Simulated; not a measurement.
Results of a calculation; reference values are marked as such.
Lv I, 116 electrons, occupied as [Rn] 5f14 6d10 7s2 7p3.75 7d0.25 (fractional occupations, a model configuration). Code: a radial shooting solver on a logarithmic mesh with Libxc functionals. Model: Dirac Kohn-Sham, LDA (Slater exchange, Perdew-Zunger correlation), spin-unpolarised, spherical densities, finite nucleus; open shells fill j = l - 1/2 first; Fermi nuclear charge, rms radius 6.12 fm (estimated from 0.836 A^(1/3) + 0.57 fm).

Spin-orbit splittings of the eigenvalues, e(l+1/2) - e(l-1/2), with zeta = 2 splitting/(2l+1) and mean radii in bohr:

shell,occ.,splitting (eV),zeta (eV),<r> j=l-1/2,<r> j=l+1/2
2p,6,13300,8869,0.02865,0.04281
3p,6,3237,2158,0.09195,0.1172
3d,10,526.4,210.5,0.09965,0.1063
4p,6,933.5,622.3,0.2097,0.2554
4d,10,144.4,57.76,0.2463,0.2581
4f,14,43.00,12.29,0.2369,0.2423
5p,6,275.5,183.7,0.4268,0.5147
5d,10,37.90,15.16,0.5397,0.5648
5f,14,8.546,2.442,0.6348,0.6497
6p,6,62.98,41.99,0.8899,1.108
6d,10,5.589,2.236,1.363,1.459
6f,0,3.976e-07,1.136e-07,28.10,28.10
7p,3.75,6.330,4.220,2.354,3.335
7d,0.25,0.003749,0.001500,19.44,19.82

Time and hardware: the run behind this took 0.35 s (wall time) on one thread (processor not recorded).
